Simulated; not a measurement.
Trial structure: [F3OSi]−, multiplicity 1.

```xyz
5

O      1.6527    -0.2047     0.2488
Si     0.1873    -0.0084     0.0320
F     -0.4542     1.4892    -0.3460
F     -0.8253    -0.3885     1.2477
F     -0.5604    -0.8876    -1.1825
```
Charge -1, spin multiplicity 1.

Calculation: PBE0/def2-TZVPD, unrestricted as run.

After 5 energy evaluations the energy has fallen by 3.17 kcal/mol and the intended bonds are there. The end point (C3v): minimum.

Final geometry:
Bond lengths (Å): O1–Si2 1.533, Si2–F3 1.621, Si2–F4 1.621, Si2–F5 1.621; angles (°): O1–Si2–F3 117.4, O1–Si2–F4 117.4, O1–Si2–F5 117.4, F3–Si2–F4 100.5, F3–Si2–F5 100.5, F4–Si2–F5 100.5.

No other multiplicity that converged ends lower. At the end point <S²> = 0.00. Bonds are judged by distance (1.2 times the sum of covalent radii, 1.32 for bridging hydrogen, 1.5 where pieces are held stiffly; atoms across a flat four-ring of two O, N, S or halogen bridges, and doubly bridged s-block atoms, are not joined).
